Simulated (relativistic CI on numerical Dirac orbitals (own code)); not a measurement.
Energy levels of Bh LI

These numbers are calculated, not measured: Dirac-Coulomb-Breit CI, orbitals from a KLI potential per configuration, QED by a radiative potential, unscaled Slater integrals (own radial code, finite nucleus).

Configurations in the expansion (outside the closed core [Ar] 3d10): 4s²4p⁶4d¹⁰4f¹¹, 4s²4p⁶4d⁹4f¹², 4s²4p⁶4d¹⁰4f¹⁰5s, 4s²4p⁶4d⁸4f¹³, 4s²4p⁶4d¹⁰4f⁹5s², 4s²4p⁵4d¹⁰4f¹², 4s²4p⁶4d¹⁰4f¹⁰5p, 4s²4p⁶4d¹⁰4f⁹5s5p, 4s²4p⁶4d⁹4f¹¹5s, 4s²4p⁶4d¹⁰4f¹⁰5d, 4s²4p⁴4d¹⁰4f¹³, 4s²4p⁶4d⁹4f¹⁰5s², 4s²4p⁶4d¹⁰4f⁹5p², 4s4p⁶4d¹⁰4f¹², 4s²4p⁵4d⁹4f¹³, 4s²4p⁶4d¹⁰4f¹⁰6s, 4p⁶4d¹⁰4f¹³, 4s4p⁶4d⁹4f¹³, 4s4p⁵4d¹⁰4f¹³, 4s4p⁶4d¹⁰4f¹¹5s, 4p⁶4d¹⁰4f¹²5s, 4p⁶4d¹⁰4f¹²5p. Levels of other configurations are missing.

The lowest level is 4s²4p⁶4d¹⁰4f¹¹ ⁴I°15/2, with 76 % of that term; Hund's rules for 4s²4p⁶4d¹⁰4f¹¹ give ⁴I° with J = 15/2, in agreement.

```
No.   Configuration  Term     J   E (eV)    %  Next component (%)  Lifetime (s)
  1  4s²4p⁶4d¹⁰4f¹¹   ⁴I°  15/2   0.0000   76              22 ²K°              
  2  4s²4p⁶4d¹⁰4f¹¹   ²G°   9/2   5.4942   47              34 ⁴F°              
  3  4s²4p⁶4d¹⁰4f¹¹   ²H°  11/2   7.8989   51              38 ⁴G°      7.23e-01
  4  4s²4p⁶4d¹⁰4f¹¹   ²P°   3/2   9.0822   39              37 ²D°              
  5  4s²4p⁶4d¹⁰4f¹¹   ²D°   5/2  16.2234   59              16 ⁴D°      1.64e-02
  6  4s²4p⁶4d¹⁰4f¹¹   ²F°   7/2  20.1452   49              19 ⁴D°      4.08e-02
  7  4s²4p⁶4d¹⁰4f¹¹   ⁴I°  13/2  28.1946   92               7 ²K°      2.67e-06
  8  4s²4p⁶4d¹⁰4f¹¹   ²H°   9/2  33.4641   39              36 ⁴F°      4.05e-06
  9  4s²4p⁶4d¹⁰4f¹¹   ⁴G°  11/2  34.9191   39              35 ²H°      8.43e-06
 10  4s²4p⁶4d¹⁰4f¹¹   ⁴F°   7/2  35.4264   62              33 ²G°      3.55e-06
 11  4s²4p⁶4d¹⁰4f¹¹   ²K°  15/2  36.3308   55              23 ²L°      5.93e-06
 12  4s²4p⁶4d¹⁰4f¹¹   ⁴S°   3/2  36.3407   49              25 ²D°      4.30e-06
 13  4s²4p⁶4d¹⁰4f¹¹   ⁴G°   9/2  38.9577   69              15 ⁴F°      3.59e-06
 14  4s²4p⁶4d¹⁰4f¹¹   ²D°   5/2  39.7878   53              30 ⁴F°      8.41e-06
 15  4s²4p⁶4d¹⁰4f¹¹   ²P°   1/2  41.4457   78              22 ⁴D°      6.40e-06
 16  4s²4p⁶4d¹⁰4f¹¹   ²I°  13/2  42.3310   68              31 ²K°      3.43e-05
 17  4s²4p⁶4d¹⁰4f¹¹   ²I°  11/2  43.2966   47              41 ²H°      9.54e-06
 18  4s²4p⁶4d¹⁰4f¹¹   ²L°  17/2  44.3296  100                          9.75e-05
 19  4s²4p⁶4d¹⁰4f¹¹   ⁴D°   3/2  44.4880   43              39 ²D°      3.83e-06
 20  4s²4p⁶4d¹⁰4f¹¹   ⁴D°   7/2  45.1873   66              13 ⁴G°      6.30e-06
 21  4s²4p⁶4d¹⁰4f¹¹   ²F°   5/2  45.2184   35              33 ⁴G°      4.12e-06
 22  4s²4p⁶4d¹⁰4f¹¹   ²H°   9/2  50.5254   60              33 ²G°      2.11e-05
 23  4s²4p⁶4d¹⁰4f¹¹   ²G°   7/2  56.4113   79              14 ²F°      1.30e-05
 24  4s²4p⁶4d¹⁰4f¹¹   ⁴I°  11/2  59.3811   69              25 ²H°      1.58e-06
 25  4s²4p⁶4d¹⁰4f¹¹   ⁴I°   9/2  62.9454   42              32 ²G°      2.25e-06
 26  4s²4p⁶4d¹⁰4f¹¹   ⁴F°   5/2  67.1523   47              30 ²D°      2.24e-06
 27  4s²4p⁶4d¹⁰4f¹¹   ⁴F°   3/2  67.6548   32              31 ²P°      2.09e-06
 28  4s²4p⁶4d¹⁰4f¹¹   ²F°   5/2  67.9641   74              15 ⁴G°      5.78e-06
 29  4s²4p⁶4d¹⁰4f¹¹   ²G°   7/2  68.0199   51              36 ⁴G°      2.99e-06
 30  4s²4p⁶4d¹⁰4f¹¹   ²K°  13/2  68.3785   62              31 ²I°      3.43e-06
```

Energies count from the lowest computed level; ° marks odd parity; lifetimes are radiative, by E1, M1, E2, M2 decay to levels of this space only; some are left blank where a channel outside the calculation adds to the decay or the decay crosses a small, uncertain gap.

The mean weight of the leading LS term, summed over parents, in these 30 levels is 58 %, and that of the leading jj configuration (from the same eigenvectors) 96 %, so jj coupling describes them better and the LS labels are nominal.

At this charge energies of transitions that change n are usually good to better than 1 %, and those within a shell (Δn = 0) to a few per cent.

LS names give the leading component of a level, which can be under half, so a name can repeat, a term be missing and a line seem to break the LS rules.

Run time: the run behind this needed 25 s on one thread (processor not recorded).
